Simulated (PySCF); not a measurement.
## ZnPH3O

The system: ZnPH3O, a small molecule; neutral, singlet. The structure, one conformer, was relaxed in the gas phase by PBE0-D3(BJ)/def2-SVP. No frequency run checks that it is a minimum.

SMILES: [OH][Zn][PH2]

Coordinates in Å:
```
O1      0.721    0.451   -2.165
Zn2     0.038    0.345   -0.526
P3     -0.884    0.420    1.549
H4      1.124   -0.353   -2.505
H5     -1.329   -0.939    1.457
H6      0.352    0.045    2.168
```

Shieldings: GIAO PBE0/pcSseg-2. Shifts are against computed references at the same level: H TMS (σ 31.24 ppm). Core levels by delta-SCF with SCAN, pcX-2 on the ionised atom and pcseg-1 elsewhere, spin-free X2C (2p3/2 is the spin-free 2p value less a third of a first-order spin-orbit splitting); from the vacuum level, for chosen atoms.

(1) Give the shieldings and core levels atom by atom.

(2) By CAM-B3LYP/def2-SVPD (TDDFT singlets, Tamm-Dancoff triplets, ionisation by delta-SCF), where does absorption start, and what does vertical ionisation take?

Results:

(1) 
```tsv
atoms	bonded to	σ (ppm)	δ (ppm)	core level (eV)
O1	1 Zn + 1 H	290.0	-	1s 537.13
Zn2	1 O + 1 P	1631.7	-	-
P3	1 Zn + 2 H	656.8	-	2p3/2 136.34
H4	1 O	30.18	1.06	-
H5	1 P	30.45	0.79	-
H6	1 P	30.43	0.81	-
```

Values are those of this one static structure; atoms that internal rotation interchanges would show their mean in an NMR spectrum.

(2) The lowest singlet lies at 5.79 eV (f 0.061), the strongest of the first 6 at 5.85 eV (f 0.185), the lowest triplet at 4.87 eV; vertical ionisation takes 9.74 eV.

The 3 runs behind this took 81 s in all, one thread each of Arm Neoverse N1 on a shared host, launched as `OMP_NUM_THREADS=1 python cluster_run.py task.json out`.
